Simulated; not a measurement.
Results of a calculation; reference values are marked as such.
All-electron atom: S II in [Ne] 3s2 3p2 4f1 (not the ground configuration).

Code: a radial shooting solver on a logarithmic mesh with Libxc functionals. Model: Dirac Kohn-Sham, PBEsol, spin-unpolarised, spherical densities, finite nucleus; open shells fill j = l - 1/2 first; Fermi nuclear charge, rms radius 3.2611 fm.

Energy parts (Ry):
total: -794.58229
kinetic: 798.06832
electron-nucleus: -1875.15390
Hartree: 330.84724
exchange-correlation: -48.34395

Orbitals (lengths in bohr, moments of r in powers of bohr):
orbital  occ.  eigenvalue (Ry)   <1/r>      <r^4>    <r^2>
1s1/2       2        -178.1919   15.64  0.0004141  0.01266
2s1/2       2        -17.15445   3.068     0.1354   0.2731
2p1/2       2        -13.18511   2.975     0.1271   0.2426
2p3/2       4        -13.09218   2.955     0.1294   0.2450
3s1/2       2         -2.63269  0.8725      13.05    2.862
3p1/2       2         -1.80240  0.7659      22.11    3.626
3p3/2       0         -1.79390  0.7628      22.39    3.649
3d3/2       0         -0.70647  0.5150      110.4    7.364
3d5/2       0         -0.70614  0.5147      110.6    7.370
4s1/2       0         -0.63719  0.3137      651.0    20.76
4p1/2       0         -0.46722  0.2541       1426    30.80
4p3/2       0         -0.46607  0.2533       1439    30.95
4f5/2       1         -0.18150  0.1287      10400    84.92
4f7/2       0         -0.18150  0.1287      10400    84.92

The highest occupied level is 4f5/2 at -2.469 eV. The configuration is held as typed, so some empty levels lie below it. The electron density at the nucleus is 2941 e/bohr^3.

Time and hardware: the run behind this needed 0.1 s of wall time on one thread (processor not recorded).
